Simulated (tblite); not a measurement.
Species: C4H4Si.
SMILES: `C#CC#C[SiH3]`

Computed values, GFN2-xTB/tblite, gas phase, harmonic and unscaled. The method is semi-empirical: single wavenumbers can be off by several per cent or more. Modes of hydrogen on silicon can be 10 to 20 % off.

Harmonic wavenumbers (cm⁻¹): 104.4, 104.8, 223.3, 223.5, 396.8, 396.9, 515.9, 534.2, 534.6, 638.9, 639.1, 783.8, 784.7, 789.4, 1075.5, 2194.2, 2244.1, 2245.2, 2257.6, 2280.9, 3402.6.

A = 86037, B = 1301, C = 1301 MHz; mass 80.008 u (most abundant isotopes); point group C3v, symmetry number 3.

**Question.** What is the zero-point energy?

**Answer.** ½Σν̃ = 11185 cm⁻¹ = 31.98 kcal/mol.

**Question.** What is S at 350 K and 1 bar for an ideal gas of classical rigid rotors and harmonic oscillators?

**Answer.** Translation 39.88, rotation 23.50, vibration 18.93: S = 82.3 cal/(mol K).

**Question.** And Cp and H(350 K) − H(0)?

**Answer.** Cp = 28.38 cal/(mol K), of which vibrations give 20.43 (their classical limit is 21 R = 41.7); H(350 K) − H(0) = 6.48 kcal/mol without the zero-point energy, 3.70 from vibrations.

**Question.** Blend soft modes into free rotors: weight 1/[1 + (100 cm⁻¹/ν̃)⁴] for the oscillator and the rest for a rotor with moment μB/(μ + B), μ = h/(8π²ν), B = 10⁻⁴⁴ kg m². What vibrational entropy results?

**Answer.** 18.29 cal/(mol K) in place of 18.93, which changes −T·S at 350 K by +0.22 kcal/mol.

**Question.** How do the functions run with temperature in this model?

**Answer.** 
```
 T (K)  S (cal/(mol K))  Cp (cal/(mol K))  H − H(0) (kcal/mol)  G − H(0) (kcal/mol)  ln q(vib)
   150             63.1              17.2                 1.80                -7.67       1.23
   250             73.5              23.7                 3.86               -14.52       2.68
298.15             77.9              26.2                 5.06               -18.17       3.41
   400             86.2              30.1                 7.95               -26.54       4.96
   600             99.4              35.0                14.49               -45.16       7.82
   900            114.6              39.8                25.76               -77.36      11.58
```

q(vib) and H(0) count from the zero-point level.

**Question.** What must be added to the electronic energy to get the Gibbs energy at 350 K and 1 bar?

**Answer.** ZPE + [H(350 K) − H(0)] − T·S = 31.98 + 6.48 − 28.81 = 9.65 kcal/mol.

Hindered rotation and anharmonicity are outside this model.

Hardware: Arm Neoverse V1, one thread, shared host with 32 logical CPUs at a one-minute load of 20. Cost: 0.16 s wall. The figure is for the frequency step alone.
